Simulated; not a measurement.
Total energies of C$_{2}$H$_{6}$F$_{2}$MoN$_{2}$ (`C[N]=[Mo]([F])([F])=[N]C`).

Z-matrix (Å, degrees):
```
C
N 1 1.419
H 1 1.095 2 110.0
H 1 1.095 2 111.7 3 -120.5
H 1 1.095 2 110.0 3 118.9
Mo 2 1.716 1 158.6 3 120.5
F 6 1.870 2 107.9 1 -116.0
F 6 1.870 2 107.9 1 116.1
N 6 1.716 2 107.3 1 0.0
C 9 1.419 6 158.6 2 0.0
H 10 1.095 9 110.0 6 120.5
H 10 1.095 9 111.7 6 0.0
H 10 1.095 9 110.0 6 -120.5
```

Charge 0, multiplicity 1. Correlated methods include outer-core shells of Mo, which these sets cover unevenly. Mo takes the def2 core potential. The structure was optimised at the PBE0-D4/def2-TZVP level. Basis def2-TZVPP, the Gaussian-basis code of the program.

RPA on PBE orbitals: Hartree–Fock energy of these orbitals -454.64815 Eh, correlation -2.75315 Eh (frozen core).

```csv
functional,energy without D4 (Eh),D4 term (kJ/mol)
revPBE,-457.49266,-89.5
BLYP,-457.45816,-66.1
B97M-V,-457.45914,–
PBE0,-457.10396,-26.3
r2SCANh,-457.34554,-8.6
r2SCAN0,-457.26516,-9.4
CAM-B3LYP,-457.34201,-26.8
ωB97M-V,-457.29510,–
B2PLYP,-457.20368,–
PBE-QIDH,-456.99616,–
```

(1) Give the same for LDA (SPW92), PBE, r2SCAN, B3LYP, HSE06 (plane-wave form), BHLYP, LC-ωPBE, ωB97X-V. (Best estimate.)

B3LYP takes the VWN-RPA correlation (the form of Gaussian; ORCA's B3LYP/G). HSE06 is the plane-wave form, built on full-range PBE exchange. The double hybrids freeze the cores in their second-order part.

## Answers

(1) The program gave:
```csv
functional,energy without D4 (Eh),D4 term (kJ/mol)
LDA (SPW92),-454.55006,–
PBE,-457.16688,-30.8
r2SCAN,-457.40090,-8.0
B3LYP,-457.56605,-49.1
HSE06 (plane-wave form),-457.08578,-24.6
BHLYP,-457.19151,-38.4
LC-ωPBE,-457.29839,–
ωB97X-V,-457.35177,–
```

LC-ωPBE has ω = 0.4 bohr⁻¹.

Wall times of runs on this molecule (13 atoms): LC-wPBE/def2-TZVPP single point, 6.5 s; B97M-V/def2-TZVPP single point, 8 s; wB97X-V/def2-TZVPP single point, 10 s; wB97M-V/def2-TZVPP single point, 27 s; PBE0-D4/def2-TZVP relaxation, 37 s; PBE0-D4/def2-TZVP vibrational analysis, 2.7 min. They ran on one NVIDIA H100 GPU, with 2 threads of AMD EPYC 7R13. The hosts and some GPUs were shared with other jobs. The program was a development build.
